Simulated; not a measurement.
N6+, 1 electrons, occupied as 1s0.5 2p0.5 (fractional occupations, a model configuration). Method: scalar-relativistic Kohn-Sham, PBEsol, spin-polarised, spherical densities, finite nucleus; open shells are filled with parallel spins first; Fermi nuclear charge, rms radius 2.5582 fm; computed with a radial shooting solver on a logarithmic mesh with Libxc functionals.

Unscreened Slater integrals over Kohn-Sham orbitals (hartree). They are taken over the spin-up orbitals.

\begin{tabular}{lr}
integral & value \\ \hline
F0(2p,2p) & 1.2285 \\
F2(2p,2p) & 0.59211 \\
F0(2p,1s) & 1.6508 \\
G1(2p,1s) & 0.32799 \\
F0(1s,1s) & 4.4133 \\
\end{tabular}

Derived for the open shells (J is the average intra-shell exchange parameter used in DFT+U). 2p: J = F2/5 = 0.1184 hartree.

Run time: the calculation behind this took 0.03 s of wall time on one thread (processor not recorded).
